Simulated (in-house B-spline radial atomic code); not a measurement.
**Rf II (Rf+): [Rn] (5f5/2)5 (5f7/2)8 (6d3/2)1 7s2 (7g9/2)1 (an excited or competing configuration)**

Method: Dirac-Hartree-Fock, average of the jj configuration, Fermi nucleus of rms radius 5.95324 fm. Calculated with a B-spline radial code for spherical atoms.

Effective charges: Z_r = [3n² - l(l+1)]/(2<r>) from the radius, Z_e = n√(-2ε) from the energy, and Slater's rules. Values are occupation-weighted means over j. An effective charge above Z reflects the relativistic contraction of the inner shells.

```json
{"shell": "1s", "electrons": "2", "ε (eV)": "-158100", "<r> (bohr)": "0.01124", "Z_r": "133.40", "Z_e": "107.80", "Slater": "103.70"}
{"shell": "2s", "electrons": "2", "ε (eV)": "-31252", "<r> (bohr)": "0.04624", "Z_r": "129.76", "Z_e": "95.85", "Slater": "99.85"}
{"shell": "2p", "electrons": "6", "ε (eV)": "-25461", "<r> (bohr)": "0.04466", "Z_r": "111.95", "Z_e": "86.52", "Slater": "99.85"}
{"shell": "3s", "electrons": "2", "ε (eV)": "-8304.6", "<r> (bohr)": "0.1213", "Z_r": "111.28", "Z_e": "74.12", "Slater": "92.75"}
{"shell": "3p", "electrons": "6", "ε (eV)": "-6696.1", "<r> (bohr)": "0.1273", "Z_r": "98.20", "Z_e": "66.55", "Slater": "92.75"}
{"shell": "3d", "electrons": "10", "ε (eV)": "-5227.1", "<r> (bohr)": "0.1188", "Z_r": "88.37", "Z_e": "58.80", "Slater": "82.85"}
{"shell": "4s", "electrons": "2", "ε (eV)": "-2333.4", "<r> (bohr)": "0.2611", "Z_r": "91.90", "Z_e": "52.38", "Slater": "76.25"}
{"shell": "4p", "electrons": "6", "ε (eV)": "-1795.6", "<r> (bohr)": "0.2837", "Z_r": "81.08", "Z_e": "45.95", "Slater": "76.25"}
{"shell": "4d", "electrons": "10", "ε (eV)": "-1246.7", "<r> (bohr)": "0.2962", "Z_r": "70.89", "Z_e": "38.29", "Slater": "64.85"}
{"shell": "4f", "electrons": "14", "ε (eV)": "-754.75", "<r> (bohr)": "0.285", "Z_r": "63.16", "Z_e": "29.79", "Slater": "53.45"}
{"shell": "5s", "electrons": "2", "ε (eV)": "-590.94", "<r> (bohr)": "0.5294", "Z_r": "70.84", "Z_e": "32.95", "Slater": "46.35"}
{"shell": "5p", "electrons": "6", "ε (eV)": "-411.97", "<r> (bohr)": "0.5965", "Z_r": "61.19", "Z_e": "27.51", "Slater": "46.35"}
{"shell": "5d", "electrons": "10", "ε (eV)": "-219.03", "<r> (bohr)": "0.6912", "Z_r": "49.92", "Z_e": "20.06", "Slater": "32.85"}
{"shell": "6s", "electrons": "2", "ε (eV)": "-113.52", "<r> (bohr)": "1.141", "Z_r": "47.32", "Z_e": "17.33", "Slater": "15.20"}
{"shell": "6p", "electrons": "6", "ε (eV)": "-64.803", "<r> (bohr)": "1.406", "Z_r": "37.70", "Z_e": "13.09", "Slater": "15.20"}
{"shell": "5f", "electrons": "13", "ε (eV)": "-50.897", "<r> (bohr)": "0.9092", "Z_r": "34.64", "Z_e": "9.67", "Slater": "21.80"}
{"shell": "6d", "electrons": "1", "ε (eV)": "-24.002", "<r> (bohr)": "2.064", "Z_r": "24.70", "Z_e": "7.97", "Slater": "5.00"}
{"shell": "7s", "electrons": "2", "ε (eV)": "-22.076", "<r> (bohr)": "2.853", "Z_r": "25.76", "Z_e": "8.92", "Slater": "5.00"}
{"shell": "7g", "electrons": "1", "ε (eV)": "-1.1118", "<r> (bohr)": "31.7", "Z_r": "2.00", "Z_e": "2.00", "Slater": "-"}
```

The least bound orbital is 7g9/2 at -1.112 eV, and it is also the most diffuse (<r> = 31.7 bohr). The part-filled 5f shell lies below the filled 7s shell in orbital energy.

For the 1s electron the small component carries 17.1 % of the norm, the zero-frequency Breit interaction raises the level by 794 eV, self-energy by 590.1 eV, and vacuum polarisation lowers it by 179.7 eV.

The density falls to 0.001 bohr⁻³ at 4.326 bohr; Σ<r²> = 1199.8 bohr² gives, by the non-relativistic formula and without the paramagnetism of open shells, a Langevin diamagnetic susceptibility of -950.2×10⁻⁶ cm³/mol.

The run behind this took 7.6 s of wall time on one thread (processor not recorded).
